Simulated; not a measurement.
Task: Cf2+, configuration [Rn] 5f10. All-electron calculation, Dirac Kohn-Sham, PBE, spin-unpolarised, spherical densities, point nucleus; open shells are shared between the two j in proportion to 2j + 1. Program: a radial shooting solver on a logarithmic mesh with Libxc functionals.

Spin-orbit splittings of the eigenvalues, e(l+1/2) - e(l-1/2), with zeta = 2 splitting/(2l+1) and mean radii in bohr:

| shell | occ. | splitting (eV) | zeta (eV) | <r> j=l-1/2 | <r> j=l+1/2 |
|---|---|---|---|---|---|
| 2p | 6 | 5273 | 3516 | 0.04099 | 0.05209 |
| 3p | 6 | 1235 | 823.6 | 0.1249 | 0.1448 |
| 3d | 10 | 240.6 | 96.23 | 0.1244 | 0.1301 |
| 4p | 6 | 332.2 | 221.5 | 0.2858 | 0.3240 |
| 4d | 10 | 59.52 | 23.81 | 0.3182 | 0.3293 |
| 4f | 14 | 16.31 | 4.660 | 0.3132 | 0.3185 |
| 5p | 6 | 84.37 | 56.25 | 0.6089 | 0.6897 |
| 5d | 10 | ? | ? | 0.7583 | 0.7862 |
| 5f | 10 | 1.627 | 0.4649 | 1.164 | 1.207 |
| 6p | 6 | 13.01 | 8.674 | 1.457 | 1.723 |
| 6d | 0 | 0.7534 | 0.3014 | 2.615 | 2.749 |
| 7p | 0 | 1.611 | 1.074 | 3.921 | 4.452 |

Estimate the 5d splitting.

Result: 12.51 eV (zeta = 5.004 eV).

Time and hardware: the calculation behind this took 0.2 s on one thread (processor not recorded).
